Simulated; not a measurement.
Reaction (substitution at a C–B bond): `BCBO` + `OCO` → `BCOCO` + `BO`

Gas-phase electronic energies from the program, PBE0-D4/def2-TZVP geometries. CCSD(T)/CBS adds triple-zeta CCSD(T) − MP2 to the extrapolated MP2 energy (def2 sets, frozen cores). This one scheme is used for every species. Functionals use def2-TZVPP. B3LYP here is the variant with VWN-RPA as its local correlation; programs differ in this. One conformer a species, not always the lowest.

```csv
level,ΔE (kJ/mol),difference from CCSD(T)/CBS
r2SCAN-D4,108.1,0.6
B3LYP-D4,99.5,-8.0
B2PLYP,102.7,-4.8
PBE,107.6,0.1
B3LYP,100.4,-7.1
MP2/def2-TZVPP,110.3,2.8
CCSD/def2-TZVPP,104.0,-3.5
SCS-MP2/def2-QZVPP,104.9,-2.6
HF/CBS(def2),93.6,-13.9
CCSD/CBS(def2),106.9,-0.6
CCSD(T)/CBS,107.5,0
```

Largest T1 diagnostic among the species: 0.014.

In def2-TZVPP, CCSD(T) changes the Hartree–Fock value by +11.4 kJ/mol (the triples alone add +0.6 kJ/mol) and MP2 changes it by +17.0 kJ/mol.

CCSD(T)/CBS has its own doubt, a few kJ/mol and more with outer-core shells, so smaller differences from it don't rank the levels.

Wall times of runs on species here (5 to 12 atoms): PBE0-D4/def2-TZVPP single point (4 runs), 0.65 to 2.3 s each on 2 to 4 threads; PBE0-D4/def2-TZVP vibrational analysis (2 runs), 13 to 99 s each on 2 threads. They ran on AMD EPYC 7R13 or Arm Neoverse V2 (where recorded). Some hosts were shared, and the program was a development build.
